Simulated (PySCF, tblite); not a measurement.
Isomers of C5H11NSi. Computed with GFN2-xTB (tblite): harmonic, unscaled wavenumbers at the GFN2-xTB geometry, gas phase. Errors from tens to a few hundred cm⁻¹ against measured bands are possible. Modes of hydrogen on silicon can be 10 to 20 % off. One conformer each.

Electronic energies: PBE0/pcSseg-1 single points on the GFN2-xTB geometries (PySCF, gas phase).

```csv
SMILES,"electronic energy, lowest = 0 (kcal/mol)"
C=C1[SiH2][C@H]1N(C)C,67.2
C=C=CC[SiH2]NC,36.1
[H]/N=C/[SiH2]C1CCC1,39.8
C#C[Si@@](C)(N)CC,8.0
CN[C@H]1C=CC[SiH2]1,25.1
CC1=C[C@H](C)N[SiH2]1,0.0
```

Task: How do GFN2-xTB zero-point energies change the relative energies?

Result: 
| SMILES | ZPE (kcal/mol) | of it from modes above 1550 cm⁻¹ | electronic (kcal/mol) | with ZPE, lowest = 0 (kcal/mol) | lowest mode (cm⁻¹) | rings |
| --- | --- | --- | --- | --- | --- | --- |
| CC1=C[C@H](C)N[SiH2]1 | 91.8 | 48.0 | 0.0 | 0.0 | 83 | 1 |
| C#C[Si@@](C)(N)CC | 92.1 | 52.5 | 8.0 | 8.3 | 42 | 0 |
| CN[C@H]1C=CC[SiH2]1 | 91.7 | 47.8 | 25.1 | 25.0 | 46 | 1 |
| C=C=CC[SiH2]NC | 89.3 | 48.5 | 36.1 | 33.6 | 36 | 0 |
| [H]/N=C/[SiH2]C1CCC1 | 91.6 | 47.3 | 39.8 | 39.6 | 25 | 1 |
| C=C1[SiH2][C@H]1N(C)C | 90.0 | 47.3 | 67.2 | 65.5 | 54 | 1 |

The zero-point energies span 2.8 kcal/mol, from `C=C=CC[SiH2]NC` to `C#C[Si@@](C)(N)CC`. The order is unchanged.

Task: And how do the electronic energies of GFN2-xTB itself compare?

Result: `CC1=C[C@H](C)N[SiH2]1` 0.0; `C#C[Si@@](C)(N)CC` 49.8; `CN[C@H]1C=CC[SiH2]1` 31.2; `C=C=CC[SiH2]NC` 40.1; `[H]/N=C/[SiH2]C1CCC1` 47.1; `C=C1[SiH2][C@H]1N(C)C` 65.1 kcal/mol, lowest = 0. Against the energies above, taken from the same isomer `CC1=C[C@H](C)N[SiH2]1`, the largest difference is 41.8 kcal/mol.

Task: What do entropy and thermal enthalpy add at 298.15 K and 1 bar (rigid rotor, harmonic oscillator, one conformer each)?

Result: 
```json
{"SMILES": "CC1=C[C@H](C)N[SiH2]1", "point group": "C1", "symmetry number": "1", "S (cal/(mol K))": "90.1", "H − H(0) (kcal/mol)": "6.18", "ZPE + H − H(0) − TS (kcal/mol)": "71.1"}
{"SMILES": "C#C[Si@@](C)(N)CC", "point group": "C1", "symmetry number": "1", "S (cal/(mol K))": "103.4", "H − H(0) (kcal/mol)": "7.74", "ZPE + H − H(0) − TS (kcal/mol)": "69.0"}
{"SMILES": "CN[C@H]1C=CC[SiH2]1", "point group": "C1", "symmetry number": "1", "S (cal/(mol K))": "90.2", "H − H(0) (kcal/mol)": "5.97", "ZPE + H − H(0) − TS (kcal/mol)": "70.8"}
{"SMILES": "C=C=CC[SiH2]NC", "point group": "C1", "symmetry number": "1", "S (cal/(mol K))": "101.2", "H − H(0) (kcal/mol)": "7.17", "ZPE + H − H(0) − TS (kcal/mol)": "66.3"}
{"SMILES": "C=C1[SiH2][C@H]1N(C)C", "point group": "C1", "symmetry number": "1", "S (cal/(mol K))": "93.1", "H − H(0) (kcal/mol)": "6.54", "ZPE + H − H(0) − TS (kcal/mol)": "68.8"}
```

Not tabulated: `[H]/N=C/[SiH2]C1CCC1` (lowest mode only 24 cm⁻¹).

Wall time of the runs with 18 atoms in the input: PBE0/pcSseg-1 NMR shielding in PySCF (6 runs), 24 to 72 s each. They ran on one thread of various AMD EPYC and Arm Neoverse processors. The hosts were shared, so the times are rough.
